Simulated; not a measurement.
Coulomb parameter of the 6d shell of the hassium ion Hs3+ in the model configuration [Rn] 5f14 6d3.5 7s1.5, as a second difference U = [E(n + 0.5) + E(n - 0.5) - 2 E(n)] / (0.5)^2 with all orbitals relaxed. "Bare": the charge of the atom changes with n. "Screened": the 7s shell takes up the change at fixed total charge, which measures U(6d,6d) + U(7s,7s) - 2 U(6d,7s). All-electron calculation, scalar-relativistic Kohn-Sham, r2SCAN, spin-unpolarised, spherical densities, finite nucleus; meta-GGA in the generalised Kohn-Sham scheme; Fermi nuclear charge, rms radius 5.97 fm (estimated from 0.836 A^(1/3) + 0.57 fm). Program: a radial shooting solver on a logarithmic mesh with Libxc functionals.

case                   configuration  E - E(n) (eV)
start          [Rn] 5f14 6d3.5 7s1.5          0.000
bare +0.5        [Rn] 5f14 6d4 7s1.5        -16.023
bare -0.5        [Rn] 5f14 6d3 7s1.5         18.894
screened +0.5      [Rn] 5f14 6d4 7s1         -0.467
screened -0.5      [Rn] 5f14 6d3 7s2          0.526

U(bare) = 11.483 eV, U(screened by 7s) = 0.233 eV, against the Slater integral F0(6d,6d) = 13.732 eV with frozen orbitals.

Cost: 5 timed runs behind this needed 0.22 s of wall time each, on one thread (processor not recorded).
